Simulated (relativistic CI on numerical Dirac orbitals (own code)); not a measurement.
**Energy levels of Ds⁵⁰⁺**

These numbers are calculated, not measured: Dirac-Coulomb-Breit CI, separate exchange-only KLI orbitals for each configuration, a model potential for QED, unscaled Slater integrals (own radial code, finite nucleus).

Configuration list (outside the closed core [Kr]): 4d10 4f14, 4d10 4f13 5s, 4d10 4f12 5s2, 4d10 4f13 5p, 4d10 4f12 5s 5p, 4d9 4f14 5s, 4d10 4f13 5d, 4d9 4f13 5s2, 4d10 4f12 5s 5d, 4d10 4f12 5p2, 4d10 4f13 5f, 4d9 4f13 5s 5p, 4d9 4f14 5p, 4d10 4f12 5p 5d, 4d10 4f13 6s, 4d10 4f13 5g. Levels of other configurations are missing.

```tsv
No.	Configuration	Term	J	E (eV)	%	Landé g	Lifetime (s)
1	4d10 4f14	1S	0	0.000	100		
2	4d10 4f13 5s	3F°	4	383.617	100	1.241	
3	4d10 4f13 5s	1F°	3	384.871	54	1.029	
4	4d10 4f13 5s	3F°	2	417.741	100	0.656	3.26e-06
5	4d10 4f13 5s	3F°	3	418.767	54	1.036	
6	4d10 4f13 5p	3D	3	493.087	56	1.197	1.21e-11
7	4d10 4f13 5p	3G	4	494.032	42	1.073	1.18e-11
8	4d10 4f13 5p	3G	3	527.407	74	0.814	1.19e-11
9	4d10 4f13 5p	3F	2	529.223	43	0.883	1.15e-11
10	4d10 4f13 5p	3G	5	744.388	100	1.192	3.27e-13
11	4d10 4f13 5p	1D	2	744.398	54	1.051	3.62e-13
12	4d10 4f13 5p	1F	3	746.465	43	1.133	3.38e-13
13	4d10 4f13 5p	3F	4	748.788	72	1.173	3.17e-13
14	4d10 4f13 5p	3D	1	776.165	100	0.486	3.54e-13
15	4d10 4f12 5s2	3H	6	779.118	92	1.145	
16	4d10 4f13 5p	3G	4	779.484	54	1.029	3.27e-13
17	4d10 4f13 5p	3F	2	780.729	54	0.869	3.31e-13
18	4d10 4f12 5s2	3F	4	781.308	60	1.134	1.12e-08
19	4d10 4f13 5p	3F	3	782.564	49	0.987	3.19e-13
20	4d10 4f12 5s2	1D	2	789.494	52	1.078	1.47e-07
21	4d10 4f12 5s2	3P	0	803.001	57		
22	4d10 4f12 5s2	3H	5	812.313	100	1.024	1.72e-06
23	4d10 4f12 5s2	1G	4	815.099	38	1.031	2.14e-07
24	4d10 4f12 5s2	3F	3	815.814	100	1.074	6.74e-07
25	4d10 4f12 5s2	3P	2	823.001	57	1.147	
26	4d10 4f12 5s2	1I	6	824.209	92	1.003	
27	4d10 4f12 5s2	3P	1	827.877	100	1.492	
28	4d10 4f12 5s2	3H	4	847.903	70	0.857	6.17e-07
29	4d10 4f12 5s2	1D	2	854.912	43	0.914	2.43e-08
30	4d10 4f12 5s2	1S	0	872.105	57		9.03e-07
31	4f12(3H) 5s<4H> 5p	5G°	6	876.697	37	1.188	7.96e-10
32	4f12(1G) 5s<2G> 5p	3G°	4	879.091	22	1.178	1.72e-09
33	4f12(3H) 5s<4H> 5p	3I°	7	884.420	46	1.173	2.59e-11
34	4d10 4f12 5s 5p	3H°	6	884.988	27	1.108	2.74e-11
35	4f12(3H) 5s<2H> 5p	3G°	5	885.270	41	1.116	2.56e-11
36	4f12(3F) 5s<4F> 5p	3G°	5	886.733	39	1.180	2.59e-11
37	4d10 4f12 5s 5p	3F°	4	887.144	26	1.101	2.64e-11
38	4f12(3F) 5s<2F> 5p	3F°	3	887.182	24	1.078	2.60e-11
39	4f12(1D) 5s<2D> 5p	3D°	2	887.420	27	1.111	9.00e-09
40	4d9 4f14 5s	3D	3	894.628	100	1.324	1.86e-13
41	4f12(1D) 5s<2D> 5p	3D°	1	894.978	40	0.920	2.57e-11
42	4f12(3P) 5s<4P> 5p	3D°	3	895.112	27	1.176	2.60e-11
43	4f12(1D) 5s<2D> 5p	3F°	2	895.272	25	1.085	2.57e-11
44	4d9 4f14 5s	1D	2	896.883	58	1.058	1.80e-13
45	4f12(1S) 5s<2S> 5p	3P°	0	900.956	61		6.12e-08
```

Energies count from the lowest computed level; ° marks odd parity; lifetimes are radiative, by E1, M1, E2, M2 decay to levels of this space only; some are left blank where a channel outside the calculation adds to the decay or the decay crosses a small, uncertain gap. Percentages are summed over parent terms; the parents shown are those of the largest component, closed shells are left out there, and <> holds an intermediate term.

The mean weight of the leading LS term, summed over parents, in these 45 levels is 59 %, and that of the leading jj configuration (from the same eigenvectors) 99 %, so jj coupling describes them better and the LS labels are nominal.

At this charge energies of transitions that change n are usually good to better than 1 %, and those within a shell (Δn = 0) to a few per cent.

LS names give the leading component of a level, which can be under half, so a name can repeat, a term be missing and a line seem to break the LS rules.

Timing: the calculation behind this took 1.1 s on one thread (processor not recorded).
